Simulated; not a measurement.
Start from `BN[SiH2]C` and change one atom or group to get `BN[SiH2]C=C`.

PBE0-D4/def2-TZVP geometries, multiplicity 1. Each molecule was computed in one conformer, which needn't be the lowest.

```json
{"property": "LUMO energy (PBE0/def2-TZVPP) / eV", "`BN[SiH2]C`": "-0.08"}
{"property": "HOMO energy (ωB97M-V/def2-TZVPP) / eV", "`BN[SiH2]C`": "-10.58"}
{"property": "LUMO energy (ωB97M-V/def2-TZVPP) / eV", "`BN[SiH2]C`": "1.74"}
{"property": "HOMO energy (PBE0/def2-TZVPP) / eV", "`BN[SiH2]C`": "-8.29"}
{"property": "HOMO–LUMO gap (PBE0/def2-TZVPP) / eV", "`BN[SiH2]C`": "8.22"}
{"property": "size of the dipole moment (B3LYP/def2-TZVPP) / D", "`BN[SiH2]C`": "1.87"}
```

**Question.** What does the change do to each property? (Best estimate.)

**Answer.** Computed: 
| property | `BN[SiH2]C=C` | shift |
| --- | --- | --- |
| LUMO energy (PBE0/def2-TZVPP) / eV | -0.74 | -0.66 |
| HOMO energy (ωB97M-V/def2-TZVPP) / eV | -10.42 | 0.16 |
| LUMO energy (ωB97M-V/def2-TZVPP) / eV | 1.32 | -0.42 |
| HOMO energy (PBE0/def2-TZVPP) / eV | -8.17 | 0.12 |
| HOMO–LUMO gap (PBE0/def2-TZVPP) / eV | 7.43 | -0.79 |
| size of the dipole moment (B3LYP/def2-TZVPP) / D | 2.03 | 0.16 |

With PBE0 the HOMO rises by 0.12 eV and the LUMO falls by 0.66 eV, so the gap narrows by about 0.78 eV. PBE moves the HOMO by 0.03 eV and ωB97M-V by 0.16 eV. The zero-point energy changes by 16.1 kJ/mol with +3 modes. Dipoles are sizes alone; their direction can turn.

B3LYP here is the variant with VWN-RPA as its local correlation; programs differ in this.

Positive LUMOs are unbound, so they and the gaps depend on the basis.

Wall-clock times of runs on species here (12 to 13 atoms): PBE0-D4/def2-TZVPP single point (2 runs), 5 to 5.5 s each; B97M-V/def2-TZVPP single point (2 runs), 14 to 17 s each; wB97M-V/def2-TZVPP single point (2 runs), 15 to 20 s each; PBE0-D4/def2-TZVP relaxation (2 runs), 37 to 43 s each; PBE0-D4/def2-TZVP vibrational analysis (2 runs), 3.8 to 5 min each. They ran on 2 to 4 threads (processor not recorded). The program was a development build.
